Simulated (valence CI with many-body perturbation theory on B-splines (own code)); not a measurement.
## Bh V: electric-dipole lines

Calculated by valence CI with perturbative core correlation (CI+MBPT): three valence electrons over a frozen Dirac-Fock core [Rn] 5f14, a basis of 9 s, 9 p, 10 d, 8 f, 5 g, 3 h, 1 i functions for each j, with the one-electron correlation potential Σ1, the two-electron term Σ2, the three-electron term Σ3, Breit, model QED; selected CI, second order for the rest, scaled by the run's own slope (own B-spline code, finite nucleus).

No measured spectrum was set against this ion. As an estimate, terms of the open shell hold to 2 to 4 % of their energy, and close levels can change places; different configurations can be misplaced against each other by 1,000 to 8,000 cm⁻¹. Core correlation moves these levels by up to 17000 cm⁻¹, and in measured spectra 5 to 20 % of such shifts remained as error; rates that hang on mixing are uncertain with them.

Lines 51 to 100 of 209 in falling wavelength, among levels below 145030 cm⁻¹, chosen from the strongest by gf and those to the six lowest levels. Wavelengths and rates use the calculated energies, so an error of 2000 cm⁻¹ moves a line at 1367 Å by 2.7 % and its rate by three times that or more. Electric multipoles are in the length gauge, E1 and E2 with the static RPA response of the core. Weak lines are less certain than strong ones. Lines between different terms over intervals too small for the method are left out, as are lines whose strength nearly cancels. Where a level lies close to another of its J and parity, the split of strength between their lines is uncertain. The highest levels of a list are the least certain.

Levels are named by their leading jj configuration (3d3/2^4 stands for four electrons in 3d with j = 3/2), which in mixed levels can hold well under half, so a name can repeat and another be missing. Letters in brackets count levels of one name in rising energy.

| λ vac (Å) | Upper | Lower | A (s⁻¹) | S (a.u.) with core polarisation | S without |
| --- | --- | --- | --- | --- | --- |
| 1367 | (6d5/2^2 7p1/2) J=5/2 | (6d5/2^3) J=3/2 | 1.04e+08 | 7.86e-01 | 1.07e+00 |
| 1357 | (6d5/2^2 7p1/2) J=9/2 | (6d3/2 6d5/2 7s) J=7/2 [b] | 8.18e+07 | 1.01e+00 | 1.38e+00 |
| 1351 | (6d3/2 6d5/2 7p1/2) J=3/2 [b] | (6d3/2 6d5/2 7s) J=3/2 [a] | 1.80e+08 | 8.77e-01 | 1.21e+00 |
| 1350 | (6d3/2 6d5/2 7p1/2) J=5/2 [b] | (6d3/2 6d5/2^2) J=5/2 | 6.89e+07 | 5.02e-01 | 6.94e-01 |
| 1350 | (6d3/2 6d5/2 7p1/2) J=7/2 [b] | (6d3/2 6d5/2^2) J=7/2 [b] | 1.02e+08 | 9.89e-01 | 1.35e+00 |
| 1347 | (6d3/2^2 7p1/2) J=5/2 | (6d3/2^2 6d5/2) J=5/2 [a] | 3.28e+06 | 2.37e-02 | 3.24e-02 |
| 1341 | (6d3/2 6d5/2 7p1/2) J=7/2 [a] | (6d3/2^2 6d5/2) J=5/2 [b] | 4.63e+07 | 4.40e-01 | 6.10e-01 |
| 1327 | (6d3/2 6d5/2 7p1/2) J=5/2 [a] | (6d3/2^2 6d5/2) J=5/2 [b] | 7.82e+07 | 5.41e-01 | 7.38e-01 |
| 1327 | (6d3/2 7s 7p1/2) J=5/2 | (6d3/2 6d5/2 7s) J=5/2 [b] | 7.79e+07 | 5.38e-01 | 7.51e-01 |
| 1326 | (6d3/2^2 7p1/2) J=3/2 | (6d3/2^2 6d5/2) J=1/2 | 1.18e+07 | 5.42e-02 | 7.43e-02 |
| 1317 | (6d3/2 6d5/2 7p1/2) J=5/2 [b] | (6d3/2 6d5/2 7s) J=7/2 [a] | 1.31e+08 | 8.86e-01 | 1.20e+00 |
| 1314 | (6d3/2 7s 7p1/2) J=5/2 | (6d3/2 6d5/2 7s) J=3/2 [b] | 1.52e+08 | 1.02e+00 | 1.39e+00 |
| 1294 | (6d5/2 7s 7p1/2) J=5/2 | (6d5/2^2 7s) J=5/2 [a] | 6.21e+07 | 3.99e-01 | 5.60e-01 |
| 1285 | (6d3/2^2 7p1/2) J=3/2 | (6d3/2^2 6d5/2) J=3/2 | 1.76e+06 | 7.36e-03 | 9.68e-03 |
| 1272 | (6d5/2 7s 7p1/2) J=5/2 | (6d5/2^3) J=3/2 | 5.18e+07 | 3.16e-01 | 4.27e-01 |
| 1267 | (6d5/2 7s 7p1/2) J=7/2 | (6d5/2^2 7s) J=9/2 | 4.77e+07 | 3.83e-01 | 5.91e-01 |
| 1265 | (6d3/2 6d5/2 7p1/2) J=3/2 [b] | (6d3/2^2 7s) J=1/2 | 1.13e+08 | 4.52e-01 | 6.14e-01 |
| 1258 | (6d3/2 6d5/2 7p1/2) J=5/2 [b] | (6d3/2 6d5/2^2) J=3/2 | 1.29e+08 | 7.58e-01 | 1.04e+00 |
| 1256 | (6d5/2^2 7p1/2) J=7/2 | (6d5/2^3) J=9/2 | 2.38e+08 | 1.86e+00 | 2.60e+00 |
| 1243 | (6d3/2^2 7p3/2) J=7/2 | (6d3/2 6d5/2 7s) J=5/2 [c] | 1.31e+08 | 9.93e-01 | 1.24e+00 |
| 1237 | (6d3/2 7s 7p1/2) J=5/2 | (6d3/2 6d5/2^2) J=7/2 [b] | 6.23e+07 | 3.50e-01 | 4.70e-01 |
| 1231 | (6d5/2^2 7p1/2) J=9/2 | (6d5/2^3) J=9/2 | 8.63e+07 | 7.95e-01 | 1.08e+00 |
| 1227 | (6d5/2 7s 7p1/2) J=7/2 | (6d5/2^2 7s) J=5/2 [a] | 1.20e+08 | 8.72e-01 | 1.19e+00 |
| 1227 | (6d3/2 6d5/2 7p1/2) J=7/2 [a] | (6d3/2^2 7s) J=5/2 | 1.25e+08 | 9.12e-01 | 1.24e+00 |
| 1224 | (6d3/2^2 7p1/2) J=3/2 | (6d3/2^2 6d5/2) J=5/2 [a] | 9.15e+04 | 3.31e-04 | 4.40e-04 |
| 1188 | (6d3/2 7s 7p1/2) J=5/2 | (6d3/2 6d5/2^2) J=5/2 | 6.46e+07 | 3.21e-01 | 4.21e-01 |
| 1183 | (6d3/2^2 7p3/2) J=7/2 | (6d3/2 6d5/2 7s) J=5/2 [b] | 4.26e+07 | 2.78e-01 | 3.52e-01 |
| 1178 | (6d3/2 7s 7p1/2) J=1/2 | (6d3/2^2 7s) J=1/2 | 3.68e+08 | 5.94e-01 | 8.07e-01 |
| 1173 | (6d3/2^2 7p1/2) J=1/2 | (6d3/2^2 6d5/2) J=1/2 | 7.72e+07 | 1.23e-01 | 1.66e-01 |
| 1171 | (6d5/2^2 7p1/2) J=3/2 | (6d3/2 6d5/2 7s) J=5/2 [b] | 5.38e+08 | 1.70e+00 | 2.38e+00 |
| 1163 | (6d3/2 6d5/2 7p1/2) J=7/2 [b] | (6d3/2^2 6d5/2) J=5/2 [b] | 2.00e+08 | 1.24e+00 | 1.69e+00 |
| 1158 | (6d3/2^2 7p1/2) J=5/2 | (6d3/2^3) J=3/2 | 2.90e+08 | 1.33e+00 | 1.84e+00 |
| 1156 | (6d3/2 6d5/2 7p1/2) J=7/2 [a] | (6d3/2^2 6d5/2) J=9/2 | 1.97e+08 | 1.20e+00 | 1.70e+00 |
| 1152 | (6d5/2^2 7p1/2) J=9/2 | (6d3/2 6d5/2 7s) J=9/2 | 3.18e+07 | 2.40e-01 | 3.33e-01 |
| 1147 | (6d3/2 6d5/2 7p1/2) J=3/2 [b] | (6d3/2^2 6d5/2) J=5/2 [b] | 3.18e+08 | 9.49e-01 | 1.29e+00 |
| 1145 | (6d5/2^2 7p1/2) J=7/2 | (6d3/2 6d5/2^2) J=7/2 [b] | 1.08e+08 | 6.43e-01 | 9.05e-01 |
| 1141 | (6d3/2^2 7p1/2) J=1/2 | (6d3/2^2 6d5/2) J=3/2 | 5.76e+07 | 8.45e-02 | 1.20e-01 |
| 1140 | (6d3/2 7s 7p1/2) J=3/2 [b] | (6d3/2^2 7s) J=1/2 | 1.33e+08 | 3.89e-01 | 5.34e-01 |
| 1132 | (6d3/2 6d5/2 7p1/2) J=7/2 [a] | (6d3/2^2 6d5/2) J=7/2 | 1.41e+08 | 8.09e-01 | 1.13e+00 |
| 1122 | (6d3/2 6d5/2 7p1/2) J=5/2 [a] | (6d3/2^2 6d5/2) J=7/2 | 1.28e+07 | 5.36e-02 | 7.71e-02 |
| 1116 | (6d5/2^2 7p1/2) J=3/2 | (6d3/2 6d5/2 7s) J=3/2 [a] | 8.74e+07 | 2.40e-01 | 3.27e-01 |
| 1106 | (6d5/2^2 7p1/2) J=5/2 | (6d3/2 6d5/2^2) J=7/2 [b] | 3.78e+08 | 1.51e+00 | 2.14e+00 |
| 1105 | (6d5/2 7s 7p1/2) J=5/2 | (6d3/2 6d5/2 7s) J=5/2 [b] | 1.77e+08 | 7.06e-01 | 1.03e+00 |
| 1103 | (6d5/2^2 7p1/2) J=7/2 | (6d3/2 6d5/2^2) J=5/2 | 3.47e+08 | 1.84e+00 | 2.50e+00 |
| 1098 | (6d3/2 6d5/2 7p1/2) J=5/2 [a] | (6d3/2^2 6d5/2) J=3/2 | 4.70e+08 | 1.84e+00 | 2.54e+00 |
| 1097 | (6d5/2 7s 7p1/2) J=5/2 | (6d3/2 6d5/2 7s) J=3/2 [b] | 1.07e+08 | 4.17e-01 | 6.02e-01 |
| 1092 | (6d3/2 6d5/2 7p1/2) J=5/2 [b] | (6d3/2^2 7s) J=3/2 | 6.02e+07 | 2.32e-01 | 3.07e-01 |
| 1086 | (6d5/2^2 7p1/2) J=9/2 | (6d3/2 6d5/2^2) J=11/2 | 5.06e+08 | 3.20e+00 | 4.51e+00 |
| 1079 | (6d3/2 7s 7p1/2) J=5/2 | (6d3/2^2 6d5/2) J=5/2 [b] | 1.08e+08 | 4.03e-01 | 5.53e-01 |
| 1076 | (6d3/2 6d5/2 7p1/2) J=7/2 [b] | (6d3/2^2 7s) J=5/2 | 1.62e+08 | 7.95e-01 | 1.07e+00 |

Run time: the run behind this took 3.7 min of wall time on one thread of Intel Xeon at 2.3 GHz. The host was shared, so the time is rough.
